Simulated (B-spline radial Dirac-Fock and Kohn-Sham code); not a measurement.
**Ionisation of each subshell: Fr⁵¹⁺**

System: Fr⁵¹⁺, configuration [Ar] 3d10 4s2 4p6; nuclear rms radius 5.6951 fm (A = 223).

Input file task.json (cfg lists n, l and occupation; rrms is the nuclear radius in fm):

```json
{"items": [{
  "Z": 87,
  "q": 51,
  "cfg": [[1, 0, 2], [2, 0, 2], [2, 1, 6], [3, 0, 2], [3, 1, 6], [3, 2, 10], [4, 0, 2], [4, 1, 6]],
  "A": 223,
  "rrms": 5.6951,
  "do": ["binding"]
}]}
```

Command: `python xray_run.py task.json out`

Method: Dirac-Fock ΔSCF + Breit + QED. Computed with a radial finite-basis atomic code. Correlation and solid-state effects are left out. Energies are counted from the vacuum level.

All terms are in eV, carry their sign (relaxation lowers the binding energy) and add up to the binding energy; ⟨r⟩ is the mean radius of the orbital in the initial state.

| subshell | −ε (Koopmans) | relaxation | Breit | QED | binding energy | ⟨r⟩ (bohr) |
| --- | --- | --- | --- | --- | --- | --- |
| 1s | 104550.9 | -62.79 | -398.58 | -210.13 | 103879.4 | 0.015 |
| 2s | 21492.0 | -24.66 | -49.18 | -33.61 | 21384.5 | 0.061 |
| 2p1/2 | 20761.4 | -29.63 | -79.65 | -1.79 | ? | 0.050 |
| 2p3/2 | 17843.9 | -25.00 | -44.81 | -4.11 | 17770.0 | 0.060 |
| 3s | 7306.0 | -5.60 | -10.55 | -8.15 | 7281.7 | 0.157 |
| 3p1/2 | 6984.0 | -6.48 | -17.03 | -0.67 | 6959.8 | 0.148 |
| 3p3/2 | 6291.0 | -5.25 | -9.26 | -1.13 | 6275.3 | 0.164 |
| 3d3/2 | 5785.2 | -7.13 | -7.84 | 0.58 | 5770.8 | 0.142 |
| 3d5/2 | 5641.0 | -6.60 | -5.35 | 0.22 | 5629.2 | 0.147 |
| 4s | 3433.2 | -0.72 | -3.43 | -2.64 | 3426.4 | 0.317 |
| 4p1/2 | 3279.4 | -0.84 | -5.40 | -0.21 | 3273.0 | 0.313 |
| 4p3/2 | 3052.9 | -0.67 | -2.92 | -0.37 | 3048.9 | 0.336 |

Question: Which binding energy belongs in the row of 2p1/2?

Answer: 20650.4 eV, the sum of the terms in that row (to rounding).

For the deepest level, K (1s), the Breit terms make up -0.384 % of the binding energy, QED -0.202 % and orbital relaxation -0.060 %.

Spin-orbit splittings: 2p 2880.4 eV, 3p 684.5 eV, 3d 141.6 eV, 4p 224.1 eV.

Going to the tabulated ground configuration of the next ion removes an electron from N3 (4p3/2), computed at 3048.9 eV. NIST lists 3049 ± 4 eV as the ionisation energy of this species (theoretical), +0.09 eV from the computed value, within the stated uncertainty.
